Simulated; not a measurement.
Reactions of CH7NOSi2 (`NC1O[SiH]1[SiH3]`).

Isolated molecules relaxed with PBE0-D4/def2-TZVP; ΔE leaves out vibrations. CBS: MP2 limit from def2 TZ/QZ plus the TZ coupled-cluster correction, frozen cores. This one scheme is used for every species, atoms too. Open shells (•) are unrestricted, without spin–orbit coupling. Spin–orbit coupling would lower the free atoms: a little for C, O, Si. Bonds to Br, Mg are less sure, by a few kJ/mol each and by 10 to 20 or more in all where they break to atoms, as the def2 sets lack core-valence functions. Scalar relativity is left out up to krypton. One conformer a species, not always the lowest.

Problem. Order these by ΔE at CCSD(T)/CBS, lowest first. (An estimate is asked.)
A. `N[C@H]1O[Si@@H]1[SiH3]` → `N[SiH2]C1O[SiH2]1`
B. `N[C@H]1O[Si@@H]1[SiH3]` → C• + 7 H• + N• + O• + 2 Si•
C. `N[C@H]1O[Si@@H]1[SiH3]` + `[OH][MgH]` → `[MgH][O][SiH3]` + `NC1O[SiH2]1`
D. `N[C@H]1O[Si@@H]1[SiH3]` + HBr → `[SiH3][Si@H]1O[C@@H]1Br` + NH₃
E. `N[C@H]1O[Si@@H]1[SiH3]` → `NC1O[SiH2]1` + `[SiH2]`
F. `N[C@H]1O[Si@@H]1[SiH3]` → `N=C(O)[SiH2][SiH3]`
G. `N[C@H]1O[Si@@H]1[SiH3]` → `C=N[SiH2][SiH2]O`
H. `N[C@H]1O[Si@@H]1[SiH3]` + `C=C[SiH](F)F` → `NC1O[SiH2]1` + `F[SiH](F)/C=C\[SiH3]`

Solution. G (-1.45 eV), C (-1.24 eV), A (-0.97 eV), F (-0.18 eV), D (0.00 eV), H (+0.14 eV), E (+2.47 eV), B (+42.16 eV).

Largest T1 diagnostic: 0.015, for `N[C@H]1O[Si@@H]1[SiH3]`.

Wall-clock times of runs on species here (2 to 12 atoms): PBE0-D4/def2-TZVP relaxation (13 runs), 1.3 to 84 s each on 2 to 4 threads, plus one NVIDIA H100 GPU for one of the runs; PBE0-D4/def2-TZVP vibrational analysis (11 runs), 0.9 s to 10 min each on 2 to 4 threads. They ran on various AMD EPYC, Arm Neoverse and Intel Xeon processors (where recorded). Some hosts and some GPUs were shared, and the program was a development build.
